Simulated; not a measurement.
Consider the ligand exchange at the Si–F bond: `C[Si](O)(F)S` + HCl → `C[Si](O)(S)Cl` + H–F.

Program: an electronic-structure code. Geometries: PBE0-D4/def2-TZVP. ΔE: electronic, gas phase. CBS: MP2 limit from def2 TZ/QZ plus the TZ coupled-cluster correction, frozen cores. This one scheme is used for every species. Functionals use def2-TZVPP. One conformer a species, not always the lowest.

| species | r2SCAN-D4 energy (Eh) |
| --- | --- |
| `C[Si](O)(F)S` | -904.00990 |
| HCl | -460.78592 |
| `C[Si](O)(S)Cl` | -1264.33353 |
| H–F | -100.44667 |

Work out ΔE.

ΔE = (-1264.33353) + (-100.44667) − (-904.00990) − (-460.78592) = 0.01562 Eh = +9.8 kcal/mol. CCSD(T)/CBS gives +8.9 kcal/mol.

Largest T1 diagnostic among the species: 0.011.

In def2-TZVPP, CCSD(T) changes the Hartree–Fock value by −3.4 kcal/mol (the triples alone add −0.8 kcal/mol) and MP2 changes it by −5.3 kcal/mol. The D4 term adds −1.9 kcal/mol with B3LYP and −1.0 kcal/mol with PBE0; it sums over pairs of atoms, weighted by their polarisabilities, and B3LYP, whose exchange is more repulsive, gets the larger term.

B3LYP here is the variant with VWN-RPA as its local correlation; programs differ in this.

Wall times of runs on species here (2 to 10 atoms): PBE0-D4/def2-TZVP vibrational analysis (3 runs), 1.2 s to 2.2 min each; CCSD(T)/def2-TZVPP single point (4 runs), 0.25 s to 2.5 min each. They ran on 2 to 4 threads of Arm Neoverse V1 or Arm Neoverse V2 (where recorded). Some hosts were shared, so the times are rough. The program was a development build.
